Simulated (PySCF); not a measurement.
From one molecule to another.

First species: C3H13GeNSi.
InChI=1S/C3H13GeNSi/c1-3(2)5(4)6/h3H,1-2,4,6H3

Second species: W(IH)(CO)5, C8H4N2O5W (singlet state).
Geometry (PBE0-D3(BJ)/def2-SVP, Å), atoms numbered from 1 in this order:
```xyz
20
C8H4N2O5W angstrom
W     -0.0032    0.0001   -1.3935
C     -0.0073    0.0002    0.8387
N     -0.6760   -0.8181    1.6847
C     -0.4421   -0.5240    3.0112
C      0.4160    0.5285    3.0127
N      0.6583    0.8189    1.6869
H     -1.2797   -1.5562    1.3461
H     -0.8916   -1.0766    3.8308
H      0.8632    1.0809    3.8337
H      1.2605    1.5589    1.3499
C      0.0005   -0.0046   -3.4279
O      0.0024   -0.0087   -4.5778
C      2.0559    0.0117   -1.3829
O      3.2036    0.0266   -1.3786
C     -2.0625   -0.0073   -1.3914
O     -3.2102   -0.0161   -1.3916
C     -0.0142    2.0575   -1.3941
O     -0.0152    3.2059   -1.3926
C      0.0039   -2.0574   -1.3858
O      0.0000   -3.2058   -1.3793
```

Levels: CAM-B3LYP/def2-SVPD for HOMO energy, LUMO energy, HOMO–LUMO gap and static isotropic polarisability; TDDFT CAM-B3LYP/def2-SVPD for lowest singlet excitation; TDA CAM-B3LYP/def2-SVPD for lowest triplet excitation (Tamm–Dancoff). Geometries: PBE0-D3(BJ)/def2-SVP. All species are isolated and taken at one optimised geometry (atoms past krypton carry core potentials, spin–orbit coupling is left out). Electronic properties by PySCF.

The conformers computed, where there is a choice (atom-mapped SMILES and torsion angles):
- `[CH3:1][CH:2]([CH3:3])[N:4]([SiH3:5])[GeH3:6]`: C1–C2–N4–Si5 133°

```
                                property  column X  column Y
                             HOMO energy  -8.03 eV  -6.94 eV
                             LUMO energy   0.88 eV  -0.48 eV
                           HOMO–LUMO gap   8.91 eV   6.46 eV
               lowest singlet excitation   5.94 eV   3.28 eV
lowest triplet excitation (Tamm–Dancoff)   5.60 eV   2.87 eV
         static isotropic polarisability  102.0 au  182.9 au
```

(1) Which column belongs to which species?

(2) How does each property change from the first species to the second?

Results:

(1) Column X is the first species and column Y the second. The first has 19 atoms and 84 electrons, the second 20 and 180.

(2) HOMO energy +1.09 eV; LUMO energy -1.36 eV; HOMO–LUMO gap -2.45 eV; lowest singlet excitation -2.66 eV; lowest triplet excitation (Tamm–Dancoff) -2.73 eV; static isotropic polarisability +80.9 au.

On the first: S1 lies 2.97 eV below the HOMO–LUMO gap; its leading configuration is HOMO→LUMO+1, weight 0.85. In wavenumbers S1 is 47900 cm⁻¹ (1 eV = 8065.54 cm⁻¹). Relativistic effects, spin–orbit coupling among them, are left out although an element past zinc is present.

On the second: The principal polarisabilities are 167.2, 183.8 and 197.7 au; their mean is the isotropic value. S1 lies 3.18 eV below the HOMO–LUMO gap; its leading configuration is HOMO→LUMO, weight 0.79. Atoms past krypton carry effective core potentials; spin–orbit coupling is left out.

Timing: of two timed runs behind this (TDDFT CAM-B3LYP/def2-SVPD; inputs of 19 to 20 atoms), the shorter took 98 s of wall time and the longer 3.1 min, on 1 to 2 threads of Arm Neoverse V2 or Intel Xeon 6975P-C. The hosts were shared with other jobs.
